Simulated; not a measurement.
All-electron atom: Db3+ in [Rn] 5f14 6d2.

Method: Dirac Kohn-Sham, LDA (Slater exchange, VWN5 correlation), spin-unpolarised, spherical densities, point nucleus; open shells fill j = l - 1/2 first; computed with a radial shooting solver on a logarithmic mesh with Libxc functionals.

Energy parts (hartree):
| part | energy |
|---|---|
| total | -39771.9224 |
| kinetic | 53851.2075 |
| electron-nucleus | -107405.0301 |
| Hartree | 14380.1445 |
| exchange-correlation | -598.2443 |

Orbitals (lengths in bohr, moments of r in powers of bohr; r(max) is where P^2 peaks; r(90%) holds 90 % of the orbital's charge):
| orbital | occ. | eigenvalue (hartree) | r(90%) | <1/r> | <r> | r(max) | small-component weight |
|---|---|---|---|---|---|---|---|
| 1s1/2 | 2 | -5943.271 | 0.0208 | 161.8 | 0.01101 | 0.006171 | 1.76e-01 |
| 2s1/2 | 2 | -1171.813 | 0.0727 | 42.28 | 0.04532 | 0.03897 | 4.27e-02 |
| 2p1/2 | 2 | -1133.646 | 0.0621 | 42.01 | 0.03590 | 0.02652 | 4.29e-02 |
| 2p3/2 | 4 | -854.8878 | 0.0784 | 26.60 | 0.04811 | 0.03736 | 3.38e-02 |
| 3s1/2 | 2 | -308.4607 | 0.177 | 15.00 | 0.1192 | 0.1113 | 1.49e-02 |
| 3p1/2 | 2 | -291.3328 | 0.169 | 14.85 | 0.1111 | 0.1021 | 1.49e-02 |
| 3p3/2 | 4 | -224.9090 | 0.199 | 10.74 | 0.1329 | 0.1233 | 1.22e-02 |
| 3d3/2 | 4 | -199.6747 | 0.177 | 10.65 | 0.1136 | 0.09369 | 1.21e-02 |
| 3d5/2 | 6 | -187.4848 | 0.185 | 9.959 | 0.1198 | 0.09904 | 1.15e-02 |
| 4s1/2 | 2 | -85.24085 | 0.368 | 6.406 | 0.2565 | 0.2465 | 5.68e-03 |
| 4p1/2 | 2 | -77.28772 | 0.367 | 6.274 | 0.2531 | 0.2416 | 5.57e-03 |
| 4p3/2 | 4 | -58.85547 | 0.424 | 4.868 | 0.2939 | 0.2811 | 4.53e-03 |
| 4d3/2 | 4 | -46.84376 | 0.423 | 4.701 | 0.2863 | 0.2673 | 4.31e-03 |
| 4d5/2 | 6 | -43.68944 | 0.438 | 4.456 | 0.2976 | 0.2779 | 4.09e-03 |
| 4f5/2 | 6 | -27.85413 | 0.426 | 4.232 | 0.2782 | 0.2294 | 3.74e-03 |
| 4f7/2 | 8 | -26.95308 | 0.433 | 4.140 | 0.2836 | 0.2339 | 3.65e-03 |
| 5s1/2 | 2 | -21.20021 | 0.725 | 2.934 | 0.5147 | 0.4962 | 2.06e-03 |
| 5p1/2 | 2 | -17.83232 | 0.750 | 2.813 | 0.5277 | 0.5044 | 1.95e-03 |
| 5p3/2 | 4 | -12.81896 | 0.869 | 2.266 | 0.6119 | 0.5815 | 1.53e-03 |
| 5d3/2 | 4 | -8.03165 | 0.956 | 2.051 | 0.6597 | 0.6088 | 1.30e-03 |
| 5d5/2 | 6 | -7.30457 | 0.996 | 1.949 | 0.6873 | 0.6321 | 1.21e-03 |
| 6s1/2 | 2 | -4.06869 | 1.57 | 1.236 | 1.109 | 1.022 | 5.27e-04 |
| 6p1/2 | 2 | -3.00450 | 1.74 | 1.111 | 1.215 | 1.094 | 4.36e-04 |
| 6p3/2 | 4 | -2.15518 | 2.12 | 0.8803 | 1.471 | 1.307 | 2.95e-04 |
| 5f5/2 | 6 | -1.89987 | 1.38 | 1.487 | 0.8865 | 0.7163 | 7.48e-04 |
| 5f7/2 | 8 | -1.77678 | 1.42 | 1.444 | 0.9124 | 0.7315 | 7.12e-04 |
| 6d3/2 | 2 | -1.04329 | 2.99 | 0.6299 | 2.009 | 1.682 | 1.49e-04 |
| 6d5/2 | 0 | -0.98270 | 3.14 | 0.5949 | 2.114 | 1.775 | 1.33e-04 |

The highest occupied level is 6d3/2 at -28.389 eV. For comparison, the ionisation energy in NIST's Atomic Spectra Database is 33 eV (theoretical). In exact Kohn-Sham theory the highest level is minus the ionisation energy, but local and semilocal functionals leave it too shallow, through self-interaction and a potential that decays too fast; potentials with the right tail come closer. Summed over all electrons, <r^2> = 49.93 bohr^2, which gives a Langevin (diamagnetic) susceptibility term of -39.5 x 10^-6 cm^3/mol. The density falls to 0.001 e/bohr^3 at r = 3.55 bohr.

Beside tabulated values, note that spin-unpolarised runs miss the spin-polarisation part of the exchange energy of open shells.

Timing: the calculation behind this took 0.18 s of wall time on one thread (processor not recorded).
